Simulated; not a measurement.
Geometry optimisation, UKS B3LYP/STO-3G.

input.yaml

```yaml
crystal:
  periodic: [false, false, false]
  atoms:
    - { symbol: "N", position_ang: [-1.6439, 1.2133, 0.129] }
    - { symbol: B, position_ang: [-0.3133, 0.6267, 0.1658] }
    - { symbol: C, position_ang: [0.1348, -0.8462, 0.5453] }
    - { symbol: C, position_ang: [1.2598, -0.7145, -0.5046] }
    - { symbol: O, position_ang: [0.8264, 0.571, -0.8288] }
    - { symbol: H, position_ang: [-1.6927, 2.0555, 0.8086] }
    - { symbol: H, position_ang: [-1.7702, 1.691, -0.8246] }
    - { symbol: H, position_ang: [-0.66493, 1.06833, 1.1906] }
    - { symbol: H, position_ang: [0.6067, -0.8761, 1.6225] }
    - { symbol: H, position_ang: [2.2288, -0.77, -0.0877] }
    - { symbol: H, position_ang: [0.9936, -1.4071, -1.3401] }
magnetization:
  spin_polarized: true
basis:
  gaussian: { orbitals: STO-3G }
hamiltonian:
  xc: b3lyp
relax:
  f_tol: 0.02
  max_steps: 50
output:
  orbitals: {}
```

Command:

```bash
$ dft run input.yaml --threads 1 --pin off --max-ram 2048MiB --backend cpu --events-out ev --progress --plain --runs-dir out
```

**Question.** Where does it end, and by what steps?

**Answer.** The forces met the threshold. Limits of this set-up: minimal basis. After 21 steps the energy has fallen by 8.018 eV; H8 moved furthest, 1.86 Å. Parted: B2–H8. Joined: C3–H8.

| step | energy less start (eV) | largest force component (eV/Å) | accepted |
| --- | --- | --- | --- |
| 0 | 0.0000 | 5.059 | yes |
| 1 | -2.0663 | 3.275 | yes |
| 2 | -2.9681 | 1.748 | yes |
| 3 | -3.3645 | 0.840 | yes |
| 4 | -3.5144 | 0.649 | yes |
| 5 | -3.5225 | 0.646 | yes |
| 6 | -3.5670 | 0.257 | yes |
| 7 | -3.5706 | 0.085 | yes |
| 8 | -3.5726 | 0.158 | yes |
| 9 | -3.5899 | 0.506 | yes |
| 10 | -3.7539 | 1.510 | yes |
| 11 | -4.2664 | 2.807 | yes |
| 12 | -5.2750 | 5.160 | yes |
| 13 | -6.6415 | 2.903 | yes |
| 14 | -7.3112 | 1.382 | yes |
| 15 | -7.7383 | 0.756 | yes |
| 16 | -7.9040 | 0.819 | yes |
| 17 | -7.9692 | 0.739 | yes |
| 18 | -8.0161 | 0.096 | yes |
| 19 | -8.0173 | 0.050 | yes |
| 20 | -8.0174 | 0.040 | yes |
| 21 | -8.0175 | 0.007 | yes |

```xyz
11
Properties=species:S:1:pos:R:3
N -1.584 1.478 -0.091
B -0.463 0.642 -0.112
C 0.340 -0.278 0.912
C 1.208 -0.532 -0.376
O 0.358 0.371 -1.226
H -2.156 1.645 0.757
H -1.933 1.997 -0.920
H 0.892 0.209 1.729
H -0.154 -1.183 1.297
H 2.256 -0.167 -0.329
H 1.200 -1.572 -0.765
```

Whether the end is a true minimum wasn't checked by a vibrational analysis.

The run took 27 s on 1 thread of AMD EPYC 9R45 96-Core Processor (Zen 5), with other jobs on the host, peak memory 0.19 GiB.
